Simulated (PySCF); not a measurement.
C₂H₇AlCl₂O (SMILES COC.[Cl][AlH][Cl]), singlet, at a GFN2-xTB geometry (such geometries of metal compounds can be far from the true shape), atoms displaced at random by about 0.03 Å a coordinate; PBE/STO-3G, gradient by finite differences (PySCF).

Here is a job for PySCF.
```python
from pyscf import gto, scf, dft

mol = gto.M(
    atom='''
Al    0.06749268   -0.83377741    0.06333944
H     1.07089682   -1.73627698   -0.63249471
Cl    0.29815034   -0.51490709    2.04503850
Cl   -1.82566143   -0.85038657   -0.76986195
C     2.02819810    1.02568144   -1.25424711
O     0.75639525    0.91809833   -0.69616777
C    -0.00297937    2.11864460   -0.51505408
H     2.63321825    1.73075267   -0.68377039
H     2.44316941    0.12447388   -1.34017037
H     1.94598247    1.47636722   -2.31851350
H    -0.14028441    2.56898749   -1.48536622
H     0.63513928    2.76743176    0.14030360
H    -0.89928650    1.90745166   -0.03956332
''',
    basis='sto-3g',
    verbose=4,
)

mf = dft.RKS(mol)
mf.xc = 'pbe'
mf.conv_tol = 1e-11
mf.kernel()
scan, done = mf.as_scanner(), []
scan.scf_summary = {}
def energy(d):
    c = mol.atom_coords()
    c[9, 0] += d
    e = scan(mol.set_geom_(c, unit='Bohr', inplace=False))
    done.append(scan.converged)
    return e
h = 0.01
fd = (energy(h) - energy(-h)) / (2 * h)
print('dE/dx =', fd)
```

It wrote (shortened):

```
PySCF version 2.14.0

[INPUT] verbose = 4
[INPUT] num. atoms = 13
[INPUT] num. electrons = 74
[INPUT] charge = 0
[INPUT] spin (= nelec alpha-beta = 2S) = 0
[INPUT] symmetry False subgroup None
[INPUT] Mole.unit = angstrom
[INPUT] Symbol           X                Y                Z      unit          X                Y                Z       unit  Magmom
[...]
nuclear repulsion = 451.050354289534
number of shells = 31
number of NR pGTOs = 147
number of NR cGTOs = 49
basis = sto-3g
ecp = {}

******** <class 'pyscf.dft.rks.RKS'> ********
method = RKS
initial guess = minao
damping factor = 0
level_shift factor = 0
DIIS = <class 'pyscf.scf.diis.CDIIS'>
diis_start_cycle = 1
diis_space = 8
diis_damp = 0
SCF conv_tol = 1e-11
SCF conv_tol_grad = None
SCF max_cycles = 50
direct_scf = True
direct_scf_tol = 1e-13
XC library pyscf.dft.libxc version 7.1.2
    S. Lehtola, C. Steigemann, M. J. T. Oliveira, and M. A. L. Marques,  SoftwareX 7, 1–5 (2018)
XC functionals = pbe
    J. P. Perdew, K. Burke, and M. Ernzerhof,  Phys. Rev. Lett. 77, 3865 (1996)
    J. P. Perdew, K. Burke, and M. Ernzerhof,  Phys. Rev. Lett. 78, 1396 (1997)
    J. P. Perdew, K. Burke, and M. Ernzerhof,  Phys. Rev. Lett. 77, 3865 (1996)
    J. P. Perdew, K. Burke, and M. Ernzerhof,  Phys. Rev. Lett. 78, 1396 (1997)
radial grids:
    Treutler-Ahlrichs [JCP 102, 346 (1995); DOI:10.1063/1.469408] (M4) radial grids

becke partition: Becke, JCP 88, 2547 (1988); DOI:10.1063/1.454033
pruning grids: <function nwchem_prune>
grids dens level: 3
symmetrized grids: False
atomic radii adjust function: <function treutler_atomic_radii_adjust>
small_rho_cutoff = 0
Set gradient conv threshold to 3.16228e-06
Initial guess from minao.
tot grids = 167920
init E= -1302.72322412215
[...]
cycle= 1 E= -1302.85693662748  delta_E= -0.134  |g|= 0.502  |ddm|= 4.12
[...]
cycle= 2 E= -1302.84385463117  delta_E= 0.0131  |g|= 0.592  |ddm|= 1.77
[...]
cycle= 3 E= -1302.95128818785  delta_E= -0.107  |g|= 0.0718  |ddm|= 0.867
[...]
cycle= 4 E= -1302.95283210586  delta_E= -0.00154  |g|= 0.0176  |ddm|= 0.134
[...]
cycle= 5 E= -1302.95293702177  delta_E= -0.000105  |g|= 0.00139  |ddm|= 0.0293
[...]
cycle= 6 E= -1302.95293775204  delta_E= -7.3e-07  |g|= 0.00046  |ddm|= 0.0029
[...]
cycle= 7 E= -1302.9529378236  delta_E= -7.16e-08  |g|= 6.8e-05  |ddm|= 0.000747
[...]
cycle= 8 E= -1302.95293782517  delta_E= -1.57e-09  |g|= 8.37e-06  |ddm|= 0.000118
[...]
cycle= 9 E= -1302.95293782519  delta_E= -2.73e-11  |g|= 2.52e-06  |ddm|= 2e-05
[...]
cycle= 10 E= -1302.9529378252  delta_E= -2.73e-12  |g|= 4.95e-07  |ddm|= 3.76e-06
[...]
Extra cycle  E= -1302.95293782519  delta_E= 2.27e-12  |g|= 4.51e-07  |ddm|= 2.04e-06
converged SCF energy = -1302.95293782519
Create scanner for <class 'pyscf.dft.rks.RKS'>

WARN: Mole.unit (angstrom) is changed to Bohr

New geometry
   1 Al     0.067492680000  -0.833777410000   0.063339440000 AA    0.127542680613  -1.575610953749   0.119694194483 Bohr
   2 H      1.070896820000  -1.736276980000  -0.632494710000 AA    2.023701697468  -3.281087968587  -1.195241777136 Bohr
   3 Cl     0.298150340000  -0.514907090000   2.045038500000 AA    0.563422486546  -0.973033379697   3.864562679191 Bohr
   4 Cl    -1.825661430000  -0.850386570000  -0.769861950000 AA   -3.450000098882  -1.606997717308  -1.454828239224 Bohr
   5 C      2.028198100000   1.025681440000  -1.254247110000 AA    3.832738935363   1.938257012650  -2.370183530427 Bohr
   6 O      0.756395250000   0.918098330000  -0.696167770000 AA    1.429379864422   1.734954399121  -1.315566422049 Bohr
   7 C     -0.002979370000   2.118644600000  -0.515054080000 AA   -0.005630193324   4.003658049289  -0.973311150540 Bohr
   8 H      2.633218250000   1.730752670000  -0.683770390000 AA    4.976061318706   3.270648535660  -1.292138769187 Bohr
   9 H      2.443169410000   0.124473880000  -1.340170370000 AA    4.616921060815   0.235221542862  -2.532554959557 Bohr
[...]
[...]
cycle= 4 E= -1302.95297209972  delta_E= -9.65e-10  |g|= 1.6e-05  |ddm|= 0.000105
[...]
cycle= 5 E= -1302.9529720998  delta_E= -7.96e-11  |g|= 1.52e-06  |ddm|= 2.23e-05
[...]
cycle= 6 E= -1302.9529720998  delta_E= -3.18e-12  |g|= 1.55e-07  |ddm|= 2.88e-06
[...]
Extra cycle  E= -1302.9529720998  delta_E= 2.05e-12  |g|= 1.2e-07  |ddm|= 6.27e-07
converged SCF energy = -1302.9529720998

WARN: Mole.unit (angstrom) is changed to Bohr

New geometry
   1 Al     0.067492680000  -0.833777410000   0.063339440000 AA    0.127542680613  -1.575610953749   0.119694194483 Bohr
   2 H      1.070896820000  -1.736276980000  -0.632494710000 AA    2.023701697468  -3.281087968587  -1.195241777136 Bohr
   3 Cl     0.298150340000  -0.514907090000   2.045038500000 AA    0.563422486546  -0.973033379697   3.864562679191 Bohr
   4 Cl    -1.825661430000  -0.850386570000  -0.769861950000 AA   -3.450000098882  -1.606997717308  -1.454828239224 Bohr
   5 C      2.028198100000   1.025681440000  -1.254247110000 AA    3.832738935363   1.938257012650  -2.370183530427 Bohr
   6 O      0.756395250000   0.918098330000  -0.696167770000 AA    1.429379864422   1.734954399121  -1.315566422049 Bohr
   7 C     -0.002979370000   2.118644600000  -0.515054080000 AA   -0.005630193324   4.003658049289  -0.973311150540 Bohr
   8 H      2.633218250000   1.730752670000  -0.683770390000 AA    4.976061318706   3.270648535660  -1.292138769187 Bohr
   9 H      2.443169410000   0.124473880000  -1.340170370000 AA    4.616921060815   0.235221542862  -2.532554959557 Bohr
  10 H      1.940690697891   1.476367220000  -2.318513500000 AA    3.667373911505   2.789929705085  -4.381355531107 Bohr
  11 H     -0.140284410000   2.568987490000  -1.485366220000 AA   -0.265099114446   4.854682773534  -2.806935350480 Bohr
  12 H      0.635139280000   2.767431760000   0.140303600000 AA    1.200239290153   5.229688094823   0.265135378291 Bohr
  13 H     -0.899286500000   1.907451660000  -0.039563320000 AA   -1.699405192519   3.604561233247  -0.074763839379 Bohr

******** <class 'pyscf.scf.hf.RKS_Scanner'> ********
method = RKS_Scanner
initial guess = minao
damping factor = 0
level_shift factor = 0
DIIS = <class 'pyscf.scf.diis.CDIIS'>
diis_start_cycle = 1
diis_space = 8
diis_damp = 0
SCF conv_tol = 1e-11
SCF conv_tol_grad = None
SCF max_cycles = 50
direct_scf = True
direct_scf_tol = 1e-13
XC library pyscf.dft.libxc version 7.1.2
    S. Lehtola, C. Steigemann, M. J. T. Oliveira, and M. A. L. Marques,  SoftwareX 7, 1–5 (2018)
XC functionals = pbe
    J. P. Perdew, K. Burke, and M. Ernzerhof,  Phys. Rev. Lett. 77, 3865 (1996)
    J. P. Perdew, K. Burke, and M. Ernzerhof,  Phys. Rev. Lett. 78, 1396 (1997)
    J. P. Perdew, K. Burke, and M. Ernzerhof,  Phys. Rev. Lett. 77, 3865 (1996)
    J. P. Perdew, K. Burke, and M. Ernzerhof,  Phys. Rev. Lett. 78, 1396 (1997)
radial grids:
    Treutler-Ahlrichs [JCP 102, 346 (1995); DOI:10.1063/1.469408] (M4) radial grids

becke partition: Becke, JCP 88, 2547 (1988); DOI:10.1063/1.454033
pruning grids: <function nwchem_prune>
grids dens level: 3
symmetrized grids: False
atomic radii adjust function: <function treutler_atomic_radii_adjust>
small_rho_cutoff = 0
Set gradient conv threshold to 3.16228e-06
tot grids = 167920
init E= -1302.95276462425
[...]
cycle= 1 E= -1302.95289555298  delta_E= -0.000131  |g|= 0.00102  |ddm|= 0.00766
[...]
cycle= 2 E= -1302.952895408  delta_E= 1.45e-07  |g|= 0.0013  |ddm|= 0.00308
[...]
cycle= 3 E= -1302.95289589327  delta_E= -4.85e-07  |g|= 0.000105  |ddm|= 0.00168
[...]
cycle= 4 E= -1302.95289589723  delta_E= -3.96e-09  |g|= 3.17e-05  |ddm|= 0.000211
[...]
cycle= 5 E= -1302.95289589755  delta_E= -3.16e-10  |g|= 3.16e-06  |ddm|= 4.43e-05
[...]
cycle= 6 E= -1302.95289589755  delta_E= -1.36e-12  |g|= 3.13e-07  |ddm|= 5.87e-06
[...]
Extra cycle  E= -1302.95289589755  delta_E= 3.18e-12  |g|= 2.46e-07  |ddm|= 1.26e-06
converged SCF energy = -1302.95289589755
dE/dx = -0.0038101126733636193
```
